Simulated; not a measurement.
Reactions of C₂H₅NS (`CN=CS`).

Gas-phase electronic energies from the program, PBE0-D4/def2-TZVP geometries. CCSD(T)/CBS is the MP2 limit (def2-TZVPP, def2-QZVPP) plus CCSD(T) − MP2 in def2-TZVPP, frozen cores. This one scheme is used for every species, atoms too. Double bonds are as drawn, so ΔE can hold a change between cis and trans. Functionals use def2-TZVPP. B3LYP here is the variant with VWN-RPA as its local correlation; programs differ in this. Open shells (•) are unrestricted, without spin–orbit coupling. Spin–orbit coupling would lower the free atoms: a little for C, S. For Se outer-core shells are correlated without core-valence functions, so the limit isn't a true one: a few kJ/mol of doubt a bond, and 10 to 20 or more in all where bonds break to atoms. Scalar relativity is left out up to krypton. Each species was taken in one conformer, which may not be the lowest.

```json
{"reaction": "`C/N=C/S` + H₂Se → `C/N=C/[SeH]` + H₂S", "PBE-D4 (eV)": "0.02", "B3LYP-D4 (eV)": "0.01", "CCSD(T)/CBS(def2) (eV)": "0.00"}
{"reaction": "`C/N=C/S` + `COB(O)S` → `COB(S)OC` + `N=CS`", "PBE-D4 (eV)": "0.34", "B3LYP-D4 (eV)": "0.30", "CCSD(T)/CBS(def2) (eV)": "0.32"}
{"reaction": "`C/N=C/S` → `C=NCS`", "PBE-D4 (eV)": "0.35", "B3LYP-D4 (eV)": "0.30", "CCSD(T)/CBS(def2) (eV)": "0.23"}
{"reaction": "`C/N=C/S` → 2 C• + 5 H• + N• + S•", "PBE-D4 (eV)": "35.61", "B3LYP-D4 (eV)": "34.59", "CCSD(T)/CBS(def2) (eV)": "34.35"}
{"reaction": "`C/N=C/S` + `CCC(C)S` → `CC(C)C(C)S` + `N=CS`", "PBE-D4 (eV)": "-0.17", "B3LYP-D4 (eV)": "-0.16", "CCSD(T)/CBS(def2) (eV)": "-0.25"}
{"reaction": "`C/N=C/S` → `N/C=C\\S`", "PBE-D4 (eV)": "-0.23", "B3LYP-D4 (eV)": "-0.22", "CCSD(T)/CBS(def2) (eV)": "-0.23"}
{"reaction": "`C/N=C/S` → `[CH2]` (triplet) + `N=CS`", "PBE-D4 (eV)": "4.38", "B3LYP-D4 (eV)": "4.24", "CCSD(T)/CBS(def2) (eV)": "4.28"}
{"reaction": "`C/N=C/S` → `C=C(N)S`", "PBE-D4 (eV)": "-0.11", "B3LYP-D4 (eV)": "-0.11", "CCSD(T)/CBS(def2) (eV)": "-0.14"}
{"reaction": "`C/N=C/S` + H₂ → `C=NC` + H₂S", "PBE-D4 (eV)": "-0.31", "B3LYP-D4 (eV)": "-0.42", "CCSD(T)/CBS(def2) (eV)": "-0.48"}
{"reaction": "`C/N=C/S` → `CC(N)=S`", "PBE-D4 (eV)": "-0.92", "B3LYP-D4 (eV)": "-0.91", "CCSD(T)/CBS(def2) (eV)": "-0.91"}
```

Largest T1 diagnostic: 0.016, for `CC(N)=S`.

Wall times of runs on species here (2 to 18 atoms): PBE-D4/def2-TZVPP single point (16 runs), 0.1 to 11 s each on 2 to 4 threads, plus one NVIDIA H100 GPU for 2 of the runs; B3LYP-D4/def2-TZVPP single point (16 runs), 0.1 to 12 s each on 2 to 4 threads, plus one NVIDIA H100 GPU for 2 of the runs; CCSD(T)/def2-TZVPP single point (16 runs), 0.1 s to 5.2 min each on 2 to 4 threads, plus one NVIDIA H100 GPU for 3 of the runs; PBE0-D4/def2-TZVP vibrational analysis (11 runs), 0.15 s to 4.3 min each on 2 to 4 threads. They ran on various AMD EPYC, Arm Neoverse and Intel Xeon processors (where recorded). Some hosts and some GPUs were shared with other jobs. The program was a development build.
